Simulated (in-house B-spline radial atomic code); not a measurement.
Ionisation energies along the 87-electron series, configuration 1s2 2s2 2p6 3s2 3p6 3d10 4s2 4p6 4d10 4f14 5s2 5p6 5d10 5f5/2(6) 5f7/2(1) 6s2, as differences of self-consistent energies. Dirac energy differences include first-order Breit, QED and recoil terms. NIST's values go from ground level to ground level; the uncertainty of those that are theory runs from under 0.1 % in few-electron ions to several per cent in heavy many-electron ones. Computed with a radial B-spline atomic code at the basis-set limit: Dirac-Hartree-Fock, jj configuration that fills j = l - 1/2 first, finite nuclei.

For ions that NIST doesn't list, the configuration is carried over from the isoelectronic series.

A number in brackets counts the electrons of a j subshell.

```tsv
ion	configuration after	ionisation energy (eV)	IE/(q+1)² (eV)	-ε less Coulomb ΔSCF (eV)	Breit and QED recoil part (eV)	tabulated value (eV)	computed minus tabulated (eV)
No15+	[Xe] 4f14 5d10 5f5/2(6) 6s2	285.2	1.114	1.433	0.18477	312	-26.8
Lr16+	[Xe] 4f14 5d10 5f5/2(6) 6s2	?	?	?	?	?	?
Rf17+	[Xe] 4f14 5d10 5f5/2(6) 6s2	?	?	?	?	-	-
Db18+	[Xe] 4f14 5d10 5f5/2(6) 6s2	382.2	1.0586	1.4556	0.20142	-	-
Sg19+	[Xe] 4f14 5d10 5f5/2(6) 6s2	416.9	1.0423	1.4633	0.20528	-	-
Bh20+	[Xe] 4f14 5d10 5f5/2(6) 6s2	452.8	1.0269	1.4708	0.20829	-	-
Hs21+	[Xe] 4f14 5d10 5f5/2(6) 6s2	489.9	1.0123	1.4782	0.21045	-	-
Mt22+	[Xe] 4f14 5d10 5f5/2(6) 6s2	528.2	0.99853	1.4855	0.21169	-	-
Ds23+	[Xe] 4f14 5d10 5f5/2(6) 6s2	567.7	0.9855	1.4926	0.21203	-	-
Rg24+	[Xe] 4f14 5d10 5f5/2(6) 6s2	608.2	0.97317	1.4995	0.21146	-	-
Cn25+	[Xe] 4f14 5d10 5f5/2(6) 6s2	649.9	0.96146	1.5062	0.20991	-	-
Fl27+	[Xe] 4f14 5d10 5f5/2(6) 6s2	?	?	?	?	-	-
Mc28+	[Xe] 4f14 5d10 5f5/2(6) 6s2	781.9	0.92973	1.5249	0.19905	-	-
Lv29+	[Xe] 4f14 5d10 5f5/2(6) 6s2	828.1	0.92015	1.5306	0.19321	-	-
Ts30+	[Xe] 4f14 5d10 5f5/2(6) 6s2	875.5	0.91101	1.5362	0.1862	-	-
Og31+	[Xe] 4f14 5d10 5f5/2(6) 6s2	923.9	0.90228	1.5415	0.17795	-	-
```

Q: Fill in the row of Lr16+.

A: ionisation energy (eV): 316.3; IE/(q+1)² (eV): 1.0944; -ε less Coulomb ΔSCF (eV): 1.4404; Breit and QED recoil part (eV): 0.19115; tabulated value (eV): 344; computed minus tabulated (eV): -27.7.

Q: Fill in the row of Rf17+.

A: ionisation energy (eV): 348.6; IE/(q+1)² (eV): 1.076; -ε less Coulomb ΔSCF (eV): 1.448; Breit and QED recoil part (eV): 0.19671.

Q: Fill in the row of Fl27+.

A: ionisation energy (eV): 736.8; IE/(q+1)² (eV): 0.93979; -ε less Coulomb ΔSCF (eV): 1.5189; Breit and QED recoil part (eV): 0.20374.

Cost: 32 timed runs behind this took 0.84 to 2.8 s of wall time each (median 1.3 s), on one thread (processor not recorded).
